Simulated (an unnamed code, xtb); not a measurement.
Species: SO2, net charge 0, singlet state. SMILES: O=[S+][O-]
Geometry from a B3LYP-D3(BJ)/def2-TZVP (unnamed code) optimisation:
```
S
O 1 1.4386
O 1 1.4386 2 118.87
```

Harmonic wavenumbers from GFN2-xTB (xtb, at its own minimum), cm⁻¹: 496, 1165, 1261.

**Question.** Give the harmonic wavenumbers at B3LYP-D3(BJ)/def2-TZVP (unnamed code, finite differences of forces, unscaled).

**Answer.** 522, 1179, 1376 cm⁻¹. Zero-point energy 4.4 kcal/mol.

**Question.** From these and the geometry, give the ideal-gas thermochemistry at 298.15 K and 1 atm (rigid rotor, harmonic oscillator).

**Answer.** Point group C2v, rotational symmetry number 2. Rotational constants 58.97, 10.29, 8.764 GHz. S(trans) 38.39, S(rot) 20.25, S(vib) 0.67, S(elec, spin only) 0.00, S 59.3 cal/(mol K). H(298) - H(0) 2.52 kcal/mol; G - E(el) -10.8 kcal/mol. Tabulated S at 1 bar: 59.3 cal/(mol K) (CRC Handbook, as tabulated in the package chemicals); tabulated values can hold hindered rotation, other conformers or low electronic states, which this model lacks.
